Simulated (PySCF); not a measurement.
C₅H₁₄AlN, SMILES CC[CH2][AlH][N](C)C at its GFN2-xTB optimised geometry (Å):

```
21

Al    -0.7065    -0.3426     0.0000
H     -1.4505    -1.6954     0.0015
N     -1.7944     1.0899     0.0000
C     -3.2366     0.9328    -0.0088
C     -1.3835     2.4802     0.0081
H     -3.6946     1.3878     0.8780
H     -3.6844     1.3938    -0.8976
H     -3.4663    -0.1357    -0.0137
H     -1.7523     3.0107    -0.8786
H     -1.7613     3.0028     0.8958
H     -0.2932     2.5258     0.0137
C      1.2938    -0.3426     0.0000
C      1.7405    -1.8139     0.0239
C      3.2584    -1.9612     0.0130
H      1.7331     0.1782     0.8632
H      1.7310     0.1484    -0.8817
H      1.3344    -2.3024     0.9158
H      1.3186    -2.3360    -0.8414
H      3.6786    -1.5060    -0.8821
H      3.5462    -3.0107     0.0311
H      3.6946    -1.4712     0.8817
```

Level of theory: PBE0/def2-SVP run with PySCF 2.14.0. Cells within 0.4 Å of a nucleus heavier than hydrogen are left out (blank, or x).

Map of the Laplacian of the electron density (e/bohr⁵), clipped to [-1.50, 1.50] on the plane z = 0.0 Å:

```
|5555555555555555555555555555555|
|5555555555555555555555555555555|
|5555555555555555555555555555555|
|5555555555555555555555555555555|
|5555555555555555555555555555555|
|5555555555555555555555555555555|
|5555555555555555555555555555555|
|5555555555555555555555555555555|
|55555555555xx435555555555555555|
|55555555555xx204555555555555555|
|5555555555524555555555555555555|
|5555555555425555555555555555555|
|5555555x33xx5555555555555555555|
|555555xx44xx4555555555555555555|
|5555553255545765555555555555555|
|5555550255559x9644x455555555555|
|5555554455559xx742xx55555555555|
|5555555555559995443255555555555|
|5555555555544555554245555555555|
|5555555555502455555xx44x4555555|
|5555555555544555555xx32xx555555|
|5555555555555555555555533555555|
|5555555555555555555555530555555|
|5555555555555555555555543555555|
|5555555555555555555555555555555|
|5555555555555555555555555555555|
|5555555555555555555555555555555|
|5555555555555555555555555555555|
|5555555555555555555555555555555|
|5555555555555555555555555555555|
|5555555555555555555555555555555|
```
Scale: ten equal steps from -1.50 (start of '0') to 1.50 (end of '9'), in the order '0123456789'; x runs from -6.00 to 6.00, y from -6.00 (bottom) to 6.00 (top).
